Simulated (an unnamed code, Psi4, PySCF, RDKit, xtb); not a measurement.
Dimer: CHN (SMILES C#N) (first 3 atoms) with GeH4 (SMILES [GeH4]); geometry from B3LYP-D3(BJ)/def2-TZVP, rigid monomers moved along the line of their centres of mass till H3···H8 is 2.58 Å.
(charge 0, multiplicity 1):
```xyz
8

C     -0.156    -0.041     0.519
N     -0.310     0.432    -0.514
H     -0.012    -0.478     1.483
Ge     0.144    -0.008     5.063
H     -0.507     1.227     4.424
H     -0.771    -0.586     6.149
H      1.509     0.363     5.655
H      0.351    -1.075     3.969
```

```
level                                                     interaction energy (meV)  minus MP2/CBS(aug-cc-pVDZ, aug-cc-pVTZ) + ΔCCSD(T)/aug-cc-pVDZ  cost
--------------------------------------------------------  ------------------------  --------------------------------------------------------------  ----
UFF                                                                          -20.7                                                            10.5     -
GFN2-xTB                                                                     -39.6                                                            -8.5     -
PBE/def2-TZVPPD                                                              -23.3                                                             7.8    ×1
PBE-D3(BJ)/def2-TZVPPD                                                       -42.6                                                           -11.4    ×1
BP86/6-31G* (no counterpoise)                                                 -5.5                                                            25.6     -
r2SCAN/def2-TZVPPD                                                           -15.2                                                            16.0    ×2
MP2/6-31G*                                                                   -18.2                                                            13.0     -
MP2/6-31G* (no counterpoise)                                                 -30.4                                                             0.8     -
MP2/aug-cc-pVDZ                                                              -26.9                                                             4.3     -
MP2/aug-cc-pVTZ                                                              -30.2                                                             1.0    ×1
MP2/CBS(aug-cc-pVDZ, aug-cc-pVTZ)                                            -31.2                                                            -0.1     -
SCS-MP2/aug-cc-pVDZ                                                          -20.9                                                            10.3     -
MP2/CBS(aug-cc-pVDZ, aug-cc-pVTZ) + ΔCCSD(T)/aug-cc-pVDZ                     -31.2                                                             0.0    ×6
SAPT0/aug-cc-pVDZ                                                            -30.3                                                             0.9     -
```

 The comparison column counts from a level with limits of its own.

The rows run from -42.6 (PBE-D3(BJ)/def2-TZVPPD) to -5.5 meV (BP86/6-31G* (no counterpoise)). From aug-cc-pVDZ to aug-cc-pVTZ MP2 changes by -3.3. The dispersion term adds -19.2 in PBE-D3(BJ).

Interaction energies are E(AB) − E(A) − E(B) at the monomers' geometry in the complex; basis-set methods are counterpoise corrected. Rows marked so take none. RDKit's UFF carries no charges.

Correlated levels freeze the cores. Filled d and f shells under p-block atoms count as core. CBS: X⁻³ extrapolation of the correlation energy, Hartree–Fock from the larger set. Rows in 6-31G* carry no dispersion term and start afresh at each structure (6-31G* with six Cartesian d functions); the Pople sets are all-electron and without relativity. MP2/6-31G* freezes PySCF's default core, which leaves 3d correlated.

The values were computed with the unnamed code (Gaussian orbitals); Psi4 for SAPT; PySCF for 6-31G* rows, the dispersion terms; RDKit for the force fields; xtb for the GFN methods. Values without a source in brackets are computed.

Costs are rough ratios of core time to PBE/def2-TZVPPD (about 9 s over the structures, on one shared machine); a dash marks a level with no comparable run of its own.

The unnamed code is a quantum-chemistry and plane-wave program.
